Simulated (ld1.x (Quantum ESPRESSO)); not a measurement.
zinc RRKJ: all-electron and pseudo phase curves

```
Element                 : Zn (Z = 30)
Generator               : ld1.x (Quantum ESPRESSO) 7.5
Type                    : norm-conserving RRKJ (Kleinman–Bylander form)
Functional              : PBE
Relativity              : scalar-relativistic
Frozen core             : [Ne]
Valence charge          : 20
Reference configuration : 3s2 3p6 3d9 4s0 4p0 (charge +3)
Partial waves           : 3s (bound): rc 1.05 bohr; 3p (bound): rc 0.70 bohr; 3d (bound): rc 0.95 bohr
Local potential         : all-electron potential smoothed inside 0.95 bohr (lloc = -1)
Core correction         : none
rho0                    : 0.001
```

The phase is arctan(r·u′/u) with u = r·R(r), unwrapped; energies in Ry, scanned from -15 to 5 Ry. A pole is an energy at which the radial function vanishes at the test radius. The pseudo phase is shifted by a multiple of π to meet the all-electron one at the reference energy, and phase errors are pseudo minus all-electron; the curves can meet again beyond the range given. Levels narrower than the energy grid can be missing from the lists of poles.

**Question.** For each channel, where are the poles, and over which energies does the pseudopotential scatter like the atom?

**Answer.**

```csv
channel,radius (bohr),reference energy (Ry),"poles, all-electron","poles, pseudo",unbroken range about the reference energy with phases within 0.05 rad,phase error 1 Ry above the reference energy (rad)
s,1.15,-12.57,-10.93,-10.92,below 1.1,+0.001
p,1.15,-9.19,-7.25,-7.26,below 4.8,-0.000
d,1.15,-3.73,-1.46,-1.41,below 4.8,+0.002
```

Phases in the p channel:

| E (Ry) | all-electron | pseudo |
| --- | --- | --- |
| -15.00 | 1.220 | 1.220 |
| -14.52 | 1.200 | 1.199 |
| -14.04 | 1.175 | 1.175 |
| -13.56 | 1.144 | 1.144 |
| -13.08 | 1.104 | 1.104 |
| -12.60 | 1.050 | 1.050 |
| -12.12 | 0.974 | 0.973 |
| -11.64 | 0.855 | 0.855 |
| -11.16 | 0.656 | 0.654 |
| -10.68 | 0.292 | 0.291 |
| -10.20 | -0.288 | -0.289 |
| -9.72 | -0.832 | -0.832 |
| -9.24 | -1.152 | -1.152 |
| -8.76 | -1.331 | -1.331 |
| -8.28 | -1.439 | -1.439 |
| -7.80 | -1.512 | -1.512 |
| -7.32 | -1.565 | -1.565 |
| -6.84 | -1.605 | -1.605 |
| -6.36 | -1.637 | -1.638 |
| -5.88 | -1.665 | -1.665 |
| -5.40 | -1.688 | -1.689 |
| -4.92 | -1.709 | -1.710 |
| -4.44 | -1.729 | -1.730 |
| -3.96 | -1.747 | -1.748 |
| -3.48 | -1.764 | -1.766 |
| -3.00 | -1.782 | -1.783 |
| -2.52 | -1.799 | -1.801 |
| -2.04 | -1.816 | -1.818 |
| -1.56 | -1.834 | -1.837 |
| -1.08 | -1.853 | -1.856 |
| -0.60 | -1.872 | -1.876 |
| -0.12 | -1.893 | -1.898 |
| 0.36 | -1.916 | -1.922 |
| 0.84 | -1.941 | -1.948 |
| 1.32 | -1.969 | -1.978 |
| 1.80 | -2.000 | -2.011 |
| 2.28 | -2.036 | -2.049 |
| 2.76 | -2.077 | -2.093 |
| 3.24 | -2.124 | -2.145 |
| 3.72 | -2.180 | -2.207 |
| 4.20 | -2.247 | -2.283 |
| 4.68 | -2.328 | -2.375 |

The calculation behind this took 4.2 s on one thread (processor not recorded).
